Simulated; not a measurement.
Th I, configuration [Rn] 6d2 7s2. Method: Dirac Kohn-Sham, BLYP, spin-unpolarised, spherical densities, finite nucleus; open shells are shared between the two j in proportion to 2j + 1; Fermi nuclear charge, rms radius 5.7848 fm; computed with a radial shooting solver on a logarithmic mesh with Libxc functionals.

Normalised radial functions P(r) = r R(r) (large component), r in bohr:

| r | 5d5/2 | 6p1/2 |
|---|---|---|
| 0.001715 | 0.0001 | 0.0156 |
| 0.002362 | 0.0001 | 0.0215 |
| 0.003253 | 0.0004 | 0.0300 |
| 0.00448 | 0.0009 | 0.0422 |
| 0.006169 | 0.0022 | 0.0594 |
| 0.008496 | 0.0053 | 0.0827 |
| 0.0117 | 0.0123 | 0.1119 |
| 0.01611 | 0.0276 | 0.1434 |
| 0.02219 | 0.0590 | 0.1664 |
| 0.03056 | 0.1181 | 0.1603 |
| 0.04208 | 0.2154 | 0.0984 |
| 0.05795 | 0.3441 | -0.0305 |
| 0.0798 | 0.4496 | -0.1809 |
| 0.109 | 0.4151 | -0.2291 |
| 0.1501 | 0.1199 | -0.0600 |
| 0.2068 | -0.3695 | 0.2377 |
| 0.2847 | -0.6594 | 0.3026 |
| 0.3921 | -0.3247 | -0.0705 |
| 0.54 | 0.5068 | -0.4709 |
| 0.7436 | 1.1390 | -0.2857 |
| 1.024 | 1.0827 | 0.4053 |
| 1.41 | 0.5975 | 0.8852 |
| 1.942 | 0.1942 | 0.7777 |
| 2.675 | 0.0342 | 0.3860 |
| 3.683 | 0.0028 | 0.1107 |
| 5.072 | 0.0001 | 0.0168 |
| 6.985 | 0.0000 | 0.0011 |
| 9.619 | 0.0000 | 0.0000 |
| 13.25 | 0.0000 | 0.0000 |

5d5/2: eigenvalue -87.364 eV, 2 radial nodes at r = 0.163, 0.449 bohr, <r> = 0.942 bohr, 90 % of the charge inside 1.37 bohr. 6p1/2: eigenvalue -28.957 eV, 4 radial nodes at r = 0.0543, 0.160, 0.375, 0.858 bohr, <r> = 1.72 bohr, 90 % of the charge inside 2.47 bohr.

The calculation behind this took 0.25 s of wall time on one thread (processor not recorded).
